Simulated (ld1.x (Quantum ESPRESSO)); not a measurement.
# Es ultrasoft: all-electron and pseudo phase curves

einsteinium, ultrasoft, made with ld1.x (Quantum ESPRESSO) 7.5 (LDA (PZ), scalar-relativistic). Core [Xe] 4f14 5d10, reference 5f11 6s2 6p6 6d0 7s0 7p0 (charge +2). Waves: 6s (bound): rcut 1.60, rcutus 2.05 bohr; 7s (bound, empty): rcut 1.60, rcutus 2.05 bohr; 6p (bound): rcut 2.05, rcutus 2.35 bohr; 7p (bound, empty): rcut 2.05, rcutus 2.35 bohr; 6d (bound, empty): rcut 3.20, rcutus 3.90 bohr; 6d channel at -0.45 Ry: rcut 3.20, rcutus 3.90 bohr; 5f (bound): rcut 0.95, rcutus 1.30 bohr; 5f channel at 0.05 Ry: rcut 0.95, rcutus 1.30 bohr. Local part: all-electron potential smoothed inside 3.55 bohr (lloc = -1). Core correction: a·sin(br)/r model core, default radius (core density twice the valence density). Augmentation charge: built from norm-conserving waves at rcut, not smoothed further.

The phase is arctan(r·u′/u) with u = r·R(r), unwrapped; energies in Ry, scanned from -7 to 5 Ry. A pole is an energy at which the radial function vanishes at the test radius. The pseudo phase is shifted by a multiple of π to meet the all-electron one at the reference energy, and phase errors are pseudo minus all-electron; the curves can meet again beyond the range given. Levels narrower than the energy grid can be missing from the lists of poles. n/a: not evaluated, since a narrow level or a reset projector energy made the automatic matching unsafe.

| channel | radius (bohr) | reference energy (Ry) | poles, all-electron | poles, pseudo | unbroken range about the reference energy with phases within 0.05 rad | phase error 1 Ry above the reference energy (rad) |
| --- | --- | --- | --- | --- | --- | --- |
| s | 4.26 | -1.15 | -0.81, 2.41 | -0.50, 1.63, 4.17 | not even at the reference energy | +0.118 |
| p | 4.26 | -0.72 | 0.10, 3.68 | -1.21, 0.58 | n/a | n/a |
| d | 4.26 | -0.98 | -0.84, 1.58 | -0.82, -0.59 | -1.0 to -0.7 | -2.656 |
| f | 4.26 | -1.42 | -1.40, 0.83, 3.79 | -1.40, 0.83, 3.98 | below 1.9 | +0.000 |

A Bessel basis up to 400 Ry misses an occupied level by 0.41 Ry, so cutoffs and ghosts were not judged.

Phases in the s channel:

```
E (Ry)  all-electron  pseudo
 -7.00         1.474   1.474
 -6.74         1.472   1.472
 -6.48         1.469   1.469
 -6.22         1.466   1.467
 -5.96         1.464   1.464
 -5.70         1.461   1.461
 -5.44         1.457   1.457
 -5.18         1.454   1.454
 -4.92         1.450   1.450
 -4.66         1.445   1.445
 -4.40         1.440   1.440
 -4.14         1.434   1.435
 -3.88         1.428   1.428
 -3.62         1.420   1.420
 -3.36         1.411   1.411
 -3.10         1.400   1.400
 -2.84         1.386   1.387
 -2.58         1.367   1.369
 -2.32         1.341   1.344
 -2.06         1.301   1.308
 -1.80         1.226   1.247
 -1.54         1.018   1.115
 -1.28        -0.357   0.628
 -1.02        -1.410  -0.981
 -0.76        -1.593  -1.433
 -0.50        -1.683  -1.570
 -0.24        -1.761  -1.649
  0.02        -1.862  -1.720
  0.28        -2.057  -1.812
  0.54        -2.668  -2.007
  0.80        -3.918  -2.922
  1.06        -4.365  -4.304
  1.32        -4.519  -4.578
  1.58        -4.596  -4.696
  1.84        -4.645  -4.793
  2.10        -4.680  -4.953
  2.36        -4.708  -5.753
  2.62        -4.733  -7.419
  2.88        -4.757  -7.657
  3.14        -4.782  -7.738
  3.40        -4.812  -7.782
  3.66        -4.852  -7.812
  3.92        -4.913  -7.835
  4.18        -5.031  -7.854
  4.44        -5.370  -7.872
  4.70        -6.684  -7.889
  4.96        -7.431  -7.908
```

The run behind this took 4.3 s (wall time) on one thread (processor not recorded).
